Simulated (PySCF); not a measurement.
Geometries of 5 isomers of C3H10Si2, from PySCF 2.14.0, PBE0-D3(BJ)/def2-SVP geometry optimisation, gas phase. One conformer each, no zero-point energy, no frequencies.

**Question.** Which is lowest in electronic energy at this level?
A.
```xyz
15
angstrom
C      2.034   -0.692   -0.232
Si     0.690    0.337    0.578
C     -0.758   -0.699    1.264
Si    -1.873    0.124   -0.042
C     -0.451    1.224   -0.668
H      2.578   -1.290    0.517
H      2.762   -0.051   -0.753
H      1.598   -1.384   -0.969
H      1.286    1.263    1.595
H     -0.641   -1.790    1.172
H     -1.038   -0.472    2.304
H     -3.029    0.883    0.531
H     -2.392   -0.830   -1.073
H     -0.181    1.093   -1.727
H     -0.594    2.299   -0.482
```
B.
```xyz
15
angstrom
C     -0.741   -0.304   -1.066
C     -1.131    0.879   -0.168
Si     0.406    1.462    0.805
Si     1.437   -0.641    0.684
C     -0.017   -1.411   -0.285
H     -1.635   -0.714   -1.566
H     -0.084    0.056   -1.878
H     -1.581    1.697   -0.752
H     -1.891    0.559    0.566
H      1.145    2.543    0.080
H      0.070    1.959    2.175
H      2.701   -0.647   -0.120
H      1.702   -1.332    1.983
H     -0.706   -1.867    0.448
H      0.317   -2.222   -0.951
```
C.
```xyz
15
angstrom
C     -2.325   -0.683    0.620
Si    -1.612    0.888   -0.121
C      0.261    0.799   -0.228
C      0.997   -0.257    0.163
Si     2.865   -0.341    0.052
H     -1.933   -0.856    1.634
H     -2.081   -1.558   -0.001
H     -3.421   -0.611    0.687
H     -1.996    2.078    0.705
H     -2.166    1.114   -1.495
H      0.787    1.673   -0.642
H      0.475   -1.134    0.576
H      3.471   -0.524    1.408
H      3.295   -1.499   -0.793
H      3.376    0.929   -0.550
```
D.
```xyz
15
angstrom
C      2.769   -0.177   -0.086
Si     0.960   -0.116   -0.589
C     -0.079    0.207    0.953
C     -1.420    0.259    1.053
Si    -2.647    0.048   -0.348
H      3.417   -0.368   -0.955
H      2.942   -0.977    0.650
H      3.080    0.777    0.367
H      0.744    0.969   -1.598
H      0.561   -1.411   -1.226
H      0.498    0.368    1.878
H     -1.853    0.456    2.045
H     -3.588   -1.075   -0.049
H     -1.932   -0.236   -1.628
H     -3.461    1.292   -0.511
```
E.
```xyz
15
angstrom
C      2.005   -0.524   -0.313
C      0.735    0.025    0.319
Si    -0.832   -1.036    0.576
C     -1.932    0.478    0.237
Si    -0.405    1.272   -0.573
H      2.758    0.264   -0.475
H      1.797   -0.981   -1.294
H      2.476   -1.299    0.313
H      0.953    0.476    1.308
H     -0.970   -2.068   -0.500
H     -0.990   -1.709    1.905
H     -2.842    0.348   -0.364
H     -2.201    0.994    1.174
H     -0.167    2.726   -0.303
H     -0.393    1.051   -2.054
```

**Answer.** A. That is `C[SiH]1C[SiH2]C1`, 6.6 kcal/mol below the next.

| SMILES | atoms numbered as above | E (Eh) | relative (kcal/mol) | relative (kJ/mol) | dipole (D) |
| --- | --- | --- | --- | --- | --- |
| C[SiH]1C[SiH2]C1 | [CH3:1][SiH:2]1[CH2:3][SiH2:4][CH2:5]1 | -698.68803 | 0.0 | 0.0 | 0.78 |
| C1C[SiH2][SiH2]C1 | [CH2:1]1[CH2:2][SiH2:3][SiH2:4][CH2:5]1 | -698.67747 | 6.6 | 27.7 | 1.11 |
| CC1[SiH2]C[SiH2]1 | [CH3:1][CH:2]1[SiH2:3][CH2:4][SiH2:5]1 | -698.67008 | 11.3 | 47.1 | 0.51 |
| C[SiH2]/C=C/[SiH3] | [CH3:1][SiH2:2]/[CH:3]=[CH:4]/[SiH3:5] | -698.64272 | 28.4 | 118.9 | 0.81 |
| C[SiH2]/C=C\[SiH3] | [CH3:1][SiH2:2]/[CH:3]=[CH:4]\[SiH3:5] | -698.63907 | 30.7 | 128.5 | 1.18 |

As drawn, the lowest has a four-membered ring, which the highest lacks; the highest has a C=C bond outside aromatic rings, which the lowest lacks.

Cost: 5 timed runs behind this (PBE0-D3(BJ)/def2-SVP geometry optimisation; inputs of 15 atoms) took 30 to 76 s of wall time each (median 37 s), on one thread of Arm Neoverse V1 or Intel Xeon Platinum 8488C (where recorded). Some hosts were shared with other jobs, which can slow a run.
